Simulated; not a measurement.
The platinum ion Pt34+, 44 electrons, occupied as [Kr] 4d8. Method: scalar-relativistic Kohn-Sham, MS2 meta-GGA, spin-polarised, spherical densities, finite nucleus; open shells are filled with parallel spins first (spin-orbit coupling, left out, can overturn this in heavy ions); meta-GGA in the generalised Kohn-Sham scheme; Fermi nuclear charge, rms radius 5.427 fm; computed with a radial shooting solver on a logarithmic mesh with Libxc functionals.

Local quantities along the radius. ELF = 1/(1 + alpha^2) is the electron localisation function; alpha = (tau - tau_W)/tau_unif compares the Pauli kinetic energy density with that of the uniform gas (summed over spins). tau is taken from the large components.

```
   r/bohr * ELF (the largest magnitude, 0.999, reaches the edge; | marks zero)
 0.001071 |                                                      *
 0.001384 |                                                      *
 0.001802 |                                                      *
 0.002327 |                                                      *
 0.003006 |                                                      *
 0.003883 |                                                      *
 0.005016 |                                                      *
 0.006479 |                                                      *
 0.008437 |                                                     *
   0.0109 |                                                  *
  0.01408 |                                          *
  0.01819 |                           *
  0.02349 |                  *
  0.03035 |                     *
  0.03951 |                                  *
  0.05104 |                                        *
  0.06593 |                                  *
  0.08517 |                    *
     0.11 |                       *
   0.1421 |                                     *
   0.1836 |                                      *
    0.239 |              *
   0.3088 |                    *
   0.3989 |                                          *
   0.5152 |                                        *
   0.6656 |                  *
   0.8597 |*
    1.119 *
```

On this mesh the ELF has minima near r = 0.023, 0.097, 0.27 bohr, which separate the shells, and maxima near 0.051 (0.74), 0.16 (0.75), 0.45 (0.81).

The calculation behind this took 0.15 s of wall time on one thread (processor not recorded).
